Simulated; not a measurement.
The gradient vanishes at this geometry of C2H7AlO.

```xyz
11

C     -1.3046     0.9466    -0.1801
C     -0.6913    -0.2047     0.5878
O      0.5901    -0.4898     0.1425
Al     2.1232    -0.8586    -0.3663
H     -1.3686     0.7091    -1.2445
H     -2.3131     1.1548     0.1866
H     -0.7034     1.8511    -0.0636
H     -1.3227    -1.0966     0.4809
H     -0.6607     0.0409     1.6574
H      3.3473    -0.1314     0.3245
H      2.3037    -1.9212    -1.5253
```
Charge 0, spin multiplicity 1.

Minimum or saddle, according to PBE0/def2-TZVP, restricted as run?

First-order saddle, 121i cm⁻¹. Modes (cm⁻¹): 121i, 28, 68, 269, 407, 547, 614, 656, 801, 807, 964, 1111, 1180, 1306, 1316, 1390, 1417, 1475, 1490, 1519, 1935, 1935, 3006, 3034, 3048, 3127, 3130. The lowest imaginary mode moves mainly H8, H9, H10, H11, O3. Stepping along it and relaxing lowers the energy by 1.82 kcal/mol: the bonds are kept (that point against this one: sorted bond angles differing by up to 44°), and the point group is then C1 (minimum).
